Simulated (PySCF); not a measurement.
B(H)(Me)2(SH2) (C2H9BS), SMILES CBC.S (of its parts, which are bonded in the computed structure), neutral, multiplicity 1. Atoms are numbered in the order given.

```xyz
13

B      0.6681     0.3568    -0.2090
H      1.6531    -0.3192    -0.5288
C      0.8002     1.1031     1.2127
H      1.5281     1.9344     1.0833
H      1.1948     0.4735     2.0378
H     -0.1456     1.5750     1.5609
C     -0.0411     1.1583    -1.4075
H      0.6173     2.0086    -1.6937
H     -1.0182     1.6081    -1.1212
H     -0.1963     0.5638    -2.3336
S     -0.5549    -1.2961     0.2400
H     -1.7873    -0.7182     0.3835
H     -0.8623    -1.7399    -1.0140
```
Charge 0, spin multiplicity 1.

The structure is a stationary point at PBE-D3(BJ)/def2-SVP. The structure was generated by enumeration; whether it is a known compound was not checked.

Two levels are set side by side: PBE/pcSseg-1 (PySCF) and B3LYP/pcSseg-1 (PySCF). GIAO shifts against BF3 (¹¹B), H2S (³³S), TMS (¹H), TMS (¹³C) at the same level; non-relativistic, no solvent, atoms listed together averaged. Differences are taken from unrounded values.

| quantity | PBE |
|---|---|
| δ(¹¹B) of B1 (ppm) | -12.9 |
| δ(¹H) of H2 (ppm) | 4.03 |
| δ(³³S) of S11 (ppm) | 172.9 |

Q: These are the PBE values. What does B3LYP give? (The exact figures need the calculation; the answer reports its results.)

A: 
```json
[
 {"quantity": "δ(¹¹B) of B1 (ppm)", "B3LYP": "-10.1", "PBE minus B3LYP": "-2.8"},
 {"quantity": "δ(¹H) of H2 (ppm)", "B3LYP": "3.86", "PBE minus B3LYP": "0.17"},
 {"quantity": "δ(³³S) of S11 (ppm)", "B3LYP": "164.2", "PBE minus B3LYP": "8.7"}
]
```

Rough cost on one machine, each run with all the roots and properties that it gave: B3LYP against PBE within a factor of 2.
